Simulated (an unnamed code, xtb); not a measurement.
Pulling on the O3–H4 bond in GaH3O2 (SMILES [OH][GaH][OH]) (multiplicity 1 held, fragments rigid). Energies count from the point at 0.963 Å.
Geometry at that point (charge 0, multiplicity 1):
```xyz
6

Ga    -0.24404    -0.17751    -0.15123
H     -1.35423    -1.01629    -0.82710
O      0.02041     1.53780    -0.57659
H      0.74228     1.94033    -0.08185
O      0.90232    -0.75597     1.10558
H      0.79534    -1.67581     1.36508
```

R- and RO- levels are restricted; in cc, def2 and unpolarised 6-31G sets they are followed outwards from rest. Unrestricted levels (U-) break spin symmetry where that is lower. Levels need not reach the same state.

Frozen-core correlation. Filled d and f shells under p-block atoms count as core.

The values were computed with the unnamed code; xtb for the GFN methods. Each number belongs to the level named beside it. The GFN methods have no spin term and hold the electronic entropy of 300 K.

### Question
One of these levels gives 361.5 kJ/mol for the energy at R = 3.082 Å. Name it.
(A) GFN2-xTB
(B) R-CCSD(T)/cc-pVDZ
(C) U-HF/cc-pVDZ

### Answer
C, U-HF/cc-pVDZ. The others give 570.7 (GFN2-xTB), 454.1 (R-CCSD(T)/cc-pVDZ). At this stretch restricted CCSD(T) breaks down (largest doubles amplitude 0.76) and falls below U-CCSD(T) in the same basis, so its value reflects a failure of the method and is not the bond's true energy.

Doubts at one or more of the structures used: a spin-contaminated determinant (U-HF/cc-pVDZ); other coupled-cluster roots lie near (R-CCSD(T)/cc-pVDZ); a restricted determinant that unrestricted orbitals would lower (R-CCSD(T)/cc-pVDZ).
